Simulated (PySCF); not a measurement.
Level of theory: PySCF with PBE-D3(BJ)/def2-TZVP // PBE0-D3(BJ)/def2-SVP. Gas-phase values, no solvent. Excitations are Tamm–Dancoff values on a coarser integration grid. The basis has no diffuse functions, so Rydberg states are missing or too high.

Reference species (SMILES): `[SiH3]c1c(Cl)ccc2ccsc12` (neutral, multiplicity 1).

```
Quantity                  Result
----------------------  --------
T1 excitation (TDA)      3.13 eV
HOMO–LUMO gap            3.50 eV
HOMO                    -5.59 eV
S1 oscillator strength     0.035
```

Changed species: `[SiH3]c1cc(Cl)cc2ccsc12`.

Problem. Predict the effect on the T1 excitation (TDA), HOMO–LUMO gap, HOMO and S1 oscillator strength.

Solution. the T1 excitation (TDA) rises by 0.07 eV, to 3.20 eV; the HOMO–LUMO gap rises by 0.04 eV, to 3.54 eV; the HOMO decreases by 0.11 eV, to -5.70 eV; the S1 oscillator strength hardly moves.
